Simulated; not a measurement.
## Molecular dynamics of Cl2H3NSi

Input:

```yaml
crystal:
  periodic: [false, false, false]
  atoms:
    - { symbol: Si, position_ang: [-0.019418, -0.061553, -0.017533] }
    - { symbol: H, position_ang: [0.028496, -0.021701, 1.441594] }
    - { symbol: Cl, position_ang: [1.869867, 0.018236, -0.806483] }
    - { symbol: Cl, position_ang: [-0.999369, 1.654671, -0.613483] }
    - { symbol: "N", position_ang: [-0.731865, -1.505335, -0.53994] }
    - { symbol: H, position_ang: [-1.570305, -1.846512, -0.105288] }
    - { symbol: H, position_ang: [-0.643307, -1.820607, -1.488868] }
basis:
  gaussian: { orbitals: "6-31G*" }
hamiltonian:
  xc: { name: BHLYP }
md:
  timestep: 1.0
  n_steps: 150
  ensemble: nvt_langevin
  temperature: 300.0
  initial_velocities: maxwell_boltzmann
  seed: 889231
  friction: 0.001
  temperature_schedule:
    - { n_steps: 37, end_temperature: 300.0 }
    - { n_steps: 113, end_temperature: 600.0 }
```

Command:

```bash
$ dft run input.yaml --threads 2 --pin off --max-ram 3072MiB --backend cpu --events-out ev --progress --plain --runs-dir out
```

It starts from a relaxed structure.

Output, in part (one step line in 2, the closing report, with atoms numbered from 0):

```
md step     0: t =     0.00 fs  T =   257.1 K (target 300.0 K)  F+E_penalty+E_count = -34463.06512430 eV  E_kin = 0.232668 eV  (23 SCF iters)
md step     2: t =     2.00 fs  T =   251.2 K (target 300.0 K)  F+E_penalty+E_count = -34463.05015794 eV  E_kin = 0.227261 eV  (29 SCF iters)
md step     4: t =     4.00 fs  T =   224.9 K (target 300.0 K)  F+E_penalty+E_count = -34463.02201242 eV  E_kin = 0.203473 eV  (29 SCF iters)
md step     6: t =     6.00 fs  T =   186.4 K (target 300.0 K)  F+E_penalty+E_count = -34462.99307692 eV  E_kin = 0.168693 eV  (29 SCF iters)
md step     8: t =     8.00 fs  T =   167.4 K (target 300.0 K)  F+E_penalty+E_count = -34462.97159211 eV  E_kin = 0.151497 eV  (29 SCF iters)
md step    10: t =    10.00 fs  T =   141.3 K (target 300.0 K)  F+E_penalty+E_count = -34462.96118177 eV  E_kin = 0.127832 eV  (29 SCF iters)
md step    12: t =    12.00 fs  T =   138.0 K (target 300.0 K)  F+E_penalty+E_count = -34462.95801147 eV  E_kin = 0.124901 eV  (30 SCF iters)
md step    14: t =    14.00 fs  T =   140.8 K (target 300.0 K)  F+E_penalty+E_count = -34462.96136298 eV  E_kin = 0.127432 eV  (31 SCF iters)
md step    16: t =    16.00 fs  T =   153.8 K (target 300.0 K)  F+E_penalty+E_count = -34462.96721693 eV  E_kin = 0.139164 eV  (31 SCF iters)
md step    18: t =    18.00 fs  T =   162.4 K (target 300.0 K)  F+E_penalty+E_count = -34462.97272521 eV  E_kin = 0.146949 eV  (29 SCF iters)
md step    20: t =    20.00 fs  T =   151.5 K (target 300.0 K)  F+E_penalty+E_count = -34462.95913140 eV  E_kin = 0.137090 eV  (29 SCF iters)
md step    22: t =    22.00 fs  T =   112.9 K (target 300.0 K)  F+E_penalty+E_count = -34462.92874971 eV  E_kin = 0.102194 eV  (25 SCF iters)
md step    24: t =    24.00 fs  T =    79.0 K (target 300.0 K)  F+E_penalty+E_count = -34462.90285243 eV  E_kin = 0.071486 eV  (24 SCF iters)
md step    26: t =    26.00 fs  T =    63.5 K (target 300.0 K)  F+E_penalty+E_count = -34462.89130938 eV  E_kin = 0.057450 eV  (22 SCF iters)
md step    28: t =    28.00 fs  T =    72.1 K (target 300.0 K)  F+E_penalty+E_count = -34462.89988815 eV  E_kin = 0.065232 eV  (23 SCF iters)
md step    30: t =    30.00 fs  T =    89.0 K (target 300.0 K)  F+E_penalty+E_count = -34462.91405824 eV  E_kin = 0.080487 eV  (24 SCF iters)
md step    32: t =    32.00 fs  T =   102.4 K (target 300.0 K)  F+E_penalty+E_count = -34462.93025687 eV  E_kin = 0.092666 eV  (23 SCF iters)
md step    34: t =    34.00 fs  T =   118.7 K (target 300.0 K)  F+E_penalty+E_count = -34462.93975930 eV  E_kin = 0.107369 eV  (24 SCF iters)
md step    36: t =    36.00 fs  T =   133.2 K (target 300.0 K)  F+E_penalty+E_count = -34462.94940306 eV  E_kin = 0.120551 eV  (24 SCF iters)
md step    38: t =    38.00 fs  T =   144.2 K (target 301.3 K)  F+E_penalty+E_count = -34462.95468292 eV  E_kin = 0.130466 eV  (24 SCF iters)
md step    40: t =    40.00 fs  T =   143.1 K (target 306.6 K)  F+E_penalty+E_count = -34462.95090122 eV  E_kin = 0.129477 eV  (30 SCF iters)
md step    42: t =    42.00 fs  T =   134.5 K (target 311.9 K)  F+E_penalty+E_count = -34462.93491819 eV  E_kin = 0.121738 eV  (25 SCF iters)
md step    44: t =    44.00 fs  T =   122.6 K (target 317.3 K)  F+E_penalty+E_count = -34462.92718869 eV  E_kin = 0.110910 eV  (24 SCF iters)
md step    46: t =    46.00 fs  T =   149.5 K (target 322.6 K)  F+E_penalty+E_count = -34462.94378119 eV  E_kin = 0.135299 eV  (23 SCF iters)
md step    48: t =    48.00 fs  T =   180.5 K (target 327.9 K)  F+E_penalty+E_count = -34462.97055996 eV  E_kin = 0.163339 eV  (30 SCF iters)
md step    50: t =    50.00 fs  T =   204.6 K (target 333.2 K)  F+E_penalty+E_count = -34462.99653136 eV  E_kin = 0.185142 eV  (29 SCF iters)
md step    52: t =    52.00 fs  T =   193.8 K (target 338.5 K)  F+E_penalty+E_count = -34463.00695082 eV  E_kin = 0.175317 eV  (29 SCF iters)
md step    54: t =    54.00 fs  T =   205.3 K (target 343.8 K)  F+E_penalty+E_count = -34463.01657977 eV  E_kin = 0.185755 eV  (25 SCF iters)
md step    56: t =    56.00 fs  T =   212.0 K (target 349.1 K)  F+E_penalty+E_count = -34463.01732253 eV  E_kin = 0.191790 eV  (30 SCF iters)
md step    58: t =    58.00 fs  T =   216.7 K (target 354.4 K)  F+E_penalty+E_count = -34463.01836768 eV  E_kin = 0.196097 eV  (29 SCF iters)
md step    60: t =    60.00 fs  T =   206.5 K (target 359.7 K)  F+E_penalty+E_count = -34463.00445842 eV  E_kin = 0.186803 eV  (29 SCF iters)
md step    62: t =    62.00 fs  T =   174.0 K (target 365.0 K)  F+E_penalty+E_count = -34462.98720025 eV  E_kin = 0.157474 eV  (29 SCF iters)
md step    64: t =    64.00 fs  T =   167.3 K (target 370.4 K)  F+E_penalty+E_count = -34462.98245258 eV  E_kin = 0.151365 eV  (30 SCF iters)
md step    66: t =    66.00 fs  T =   170.2 K (target 375.7 K)  F+E_penalty+E_count = -34462.99504330 eV  E_kin = 0.153989 eV  (31 SCF iters)
md step    68: t =    68.00 fs  T =   184.3 K (target 381.0 K)  F+E_penalty+E_count = -34463.00871811 eV  E_kin = 0.166789 eV  (30 SCF iters)
md step    70: t =    70.00 fs  T =   192.8 K (target 386.3 K)  F+E_penalty+E_count = -34462.99993825 eV  E_kin = 0.174480 eV  (29 SCF iters)
md step    72: t =    72.00 fs  T =   171.5 K (target 391.6 K)  F+E_penalty+E_count = -34462.97411411 eV  E_kin = 0.155180 eV  (30 SCF iters)
md step    74: t =    74.00 fs  T =   138.5 K (target 396.9 K)  F+E_penalty+E_count = -34462.94252248 eV  E_kin = 0.125341 eV  (23 SCF iters)
md step    76: t =    76.00 fs  T =   116.8 K (target 402.2 K)  F+E_penalty+E_count = -34462.92998750 eV  E_kin = 0.105694 eV  (30 SCF iters)
md step    78: t =    78.00 fs  T =   100.9 K (target 407.5 K)  F+E_penalty+E_count = -34462.91468011 eV  E_kin = 0.091252 eV  (29 SCF iters)
md step    80: t =    80.00 fs  T =    88.9 K (target 412.8 K)  F+E_penalty+E_count = -34462.89688686 eV  E_kin = 0.080400 eV  (24 SCF iters)
md step    82: t =    82.00 fs  T =    74.2 K (target 418.1 K)  F+E_penalty+E_count = -34462.88641089 eV  E_kin = 0.067129 eV  (24 SCF iters)
md step    84: t =    84.00 fs  T =   101.9 K (target 423.5 K)  F+E_penalty+E_count = -34462.90845698 eV  E_kin = 0.092165 eV  (24 SCF iters)
md step    86: t =    86.00 fs  T =   148.9 K (target 428.8 K)  F+E_penalty+E_count = -34462.95043318 eV  E_kin = 0.134751 eV  (31 SCF iters)
md step    88: t =    88.00 fs  T =   188.9 K (target 434.1 K)  F+E_penalty+E_count = -34462.97310699 eV  E_kin = 0.170944 eV  (29 SCF iters)
md step    90: t =    90.00 fs  T =   162.9 K (target 439.4 K)  F+E_penalty+E_count = -34462.95876562 eV  E_kin = 0.147388 eV  (24 SCF iters)
md step    92: t =    92.00 fs  T =   133.0 K (target 444.7 K)  F+E_penalty+E_count = -34462.92497352 eV  E_kin = 0.120359 eV  (30 SCF iters)
md step    94: t =    94.00 fs  T =   128.1 K (target 450.0 K)  F+E_penalty+E_count = -34462.91680319 eV  E_kin = 0.115924 eV  (30 SCF iters)
md step    96: t =    96.00 fs  T =   139.6 K (target 455.3 K)  F+E_penalty+E_count = -34462.92493248 eV  E_kin = 0.126355 eV  (30 SCF iters)
md step    98: t =    98.00 fs  T =   155.2 K (target 460.6 K)  F+E_penalty+E_count = -34462.93875179 eV  E_kin = 0.140466 eV  (30 SCF iters)
md step   100: t =   100.00 fs  T =   149.2 K (target 465.9 K)  F+E_penalty+E_count = -34462.93620738 eV  E_kin = 0.134958 eV  (29 SCF iters)
md step   102: t =   102.00 fs  T =   168.9 K (target 471.2 K)  F+E_penalty+E_count = -34462.95638636 eV  E_kin = 0.152838 eV  (29 SCF iters)
md step   104: t =   104.00 fs  T =   202.9 K (target 476.5 K)  F+E_penalty+E_count = -34462.98579066 eV  E_kin = 0.183569 eV  (29 SCF iters)
md step   106: t =   106.00 fs  T =   229.5 K (target 481.9 K)  F+E_penalty+E_count = -34463.01232184 eV  E_kin = 0.207645 eV  (29 SCF iters)
md step   108: t =   108.00 fs  T =   216.6 K (target 487.2 K)  F+E_penalty+E_count = -34463.00136272 eV  E_kin = 0.195962 eV  (29 SCF iters)
md step   110: t =   110.00 fs  T =   175.4 K (target 492.5 K)  F+E_penalty+E_count = -34462.96307563 eV  E_kin = 0.158722 eV  (29 SCF iters)
md step   112: t =   112.00 fs  T =   124.0 K (target 497.8 K)  F+E_penalty+E_count = -34462.93194014 eV  E_kin = 0.112156 eV  (29 SCF iters)
md step   114: t =   114.00 fs  T =   102.9 K (target 503.1 K)  F+E_penalty+E_count = -34462.91235822 eV  E_kin = 0.093082 eV  (24 SCF iters)
md step   116: t =   116.00 fs  T =   116.0 K (target 508.4 K)  F+E_penalty+E_count = -34462.93720787 eV  E_kin = 0.104942 eV  (30 SCF iters)
md step   118: t =   118.00 fs  T =   121.0 K (target 513.7 K)  F+E_penalty+E_count = -34462.95280536 eV  E_kin = 0.109465 eV  (24 SCF iters)
md step   120: t =   120.00 fs  T =   156.0 K (target 519.0 K)  F+E_penalty+E_count = -34462.97844400 eV  E_kin = 0.141164 eV  (30 SCF iters)
md step   122: t =   122.00 fs  T =   172.7 K (target 524.3 K)  F+E_penalty+E_count = -34462.98990387 eV  E_kin = 0.156237 eV  (24 SCF iters)
md step   124: t =   124.00 fs  T =   183.6 K (target 529.6 K)  F+E_penalty+E_count = -34462.99742907 eV  E_kin = 0.166116 eV  (31 SCF iters)
md step   126: t =   126.00 fs  T =   167.9 K (target 535.0 K)  F+E_penalty+E_count = -34462.98681048 eV  E_kin = 0.151942 eV  (25 SCF iters)
md step   128: t =   128.00 fs  T =   147.4 K (target 540.3 K)  F+E_penalty+E_count = -34462.95873512 eV  E_kin = 0.133340 eV  (25 SCF iters)
md step   130: t =   130.00 fs  T =   115.6 K (target 545.6 K)  F+E_penalty+E_count = -34462.92549986 eV  E_kin = 0.104608 eV  (25 SCF iters)
md step   132: t =   132.00 fs  T =    94.3 K (target 550.9 K)  F+E_penalty+E_count = -34462.90090620 eV  E_kin = 0.085309 eV  (24 SCF iters)
md step   134: t =   134.00 fs  T =   100.9 K (target 556.2 K)  F+E_penalty+E_count = -34462.90887037 eV  E_kin = 0.091324 eV  (24 SCF iters)
md step   136: t =   136.00 fs  T =   118.1 K (target 561.5 K)  F+E_penalty+E_count = -34462.93282035 eV  E_kin = 0.106846 eV  (29 SCF iters)
md step   138: t =   138.00 fs  T =   160.8 K (target 566.8 K)  F+E_penalty+E_count = -34462.96394816 eV  E_kin = 0.145513 eV  (30 SCF iters)
md step   140: t =   140.00 fs  T =   189.0 K (target 572.1 K)  F+E_penalty+E_count = -34462.97950052 eV  E_kin = 0.171010 eV  (29 SCF iters)
md step   142: t =   142.00 fs  T =   187.5 K (target 577.4 K)  F+E_penalty+E_count = -34462.97840426 eV  E_kin = 0.169676 eV  (29 SCF iters)
md step   144: t =   144.00 fs  T =   179.5 K (target 582.7 K)  F+E_penalty+E_count = -34462.96696024 eV  E_kin = 0.162455 eV  (29 SCF iters)
md step   146: t =   146.00 fs  T =   186.5 K (target 588.1 K)  F+E_penalty+E_count = -34462.96032088 eV  E_kin = 0.168734 eV  (30 SCF iters)
md step   148: t =   148.00 fs  T =   186.1 K (target 593.4 K)  F+E_penalty+E_count = -34462.95145390 eV  E_kin = 0.168347 eV  (29 SCF iters)
md step   150: t =   150.00 fs  T =   162.7 K (target 598.7 K)  F+E_penalty+E_count = -34462.91278547 eV  E_kin = 0.147183 eV  (25 SCF iters)
Total energy: -34462.91294137 eV, -1266.4886907939 hartree
Atom 0 at    -0.069107    -0.235546    -0.149115 Å, force     0.116139     1.137456     1.074597 eV/Å
Atom 1 at    -0.325956    -0.674091     1.204412 Å, force    -0.016502     0.246527     0.471237 eV/Å
Atom 2 at     1.914956     0.136217    -0.429820 Å, force     0.285433     0.021299    -0.031161 eV/Å
Atom 3 at    -1.038393     1.525949    -0.592079 Å, force    -0.002517     0.185010     0.172627 eV/Å
Atom 4 at    -0.600297    -1.441124    -1.108032 Å, force    -0.385355    -1.536938    -1.343290 eV/Å
Atom 5 at    -1.248280    -2.170483    -0.913926 Å, force    -0.228718    -0.128175     0.591649 eV/Å
Atom 6 at    -0.422455    -1.424769    -2.078948 Å, force     0.231520     0.074820    -0.935660 eV/Å
Dipole moment:    -0.286865    -0.575398    -0.120036 e Å
```

The run went to its last step. The schedule's set-point averaged 500 K over the second half and the system 149 K, so it lags behind the ramp. A run of 0.15 ps of so small a system gives no equilibrium averages.

The same pairs are bonded in the first frame and the last. Pairs count as bonded within 1.25 times the sum of covalent radii (0.12 Å more for H–H).

Last frame:

```xyz
7
Properties=species:S:1:pos:R:3
Si -0.069 -0.235 -0.149
H -0.326 -0.674 1.204
Cl 1.915 0.136 -0.430
Cl -1.038 1.526 -0.592
N -0.600 -1.441 -1.108
H -1.248 -2.171 -0.914
H -0.422 -1.425 -2.079
```

The run took 3.9 min on 2 threads of Arm Neoverse V2, with other jobs on the host, peak memory 0.16 GiB.
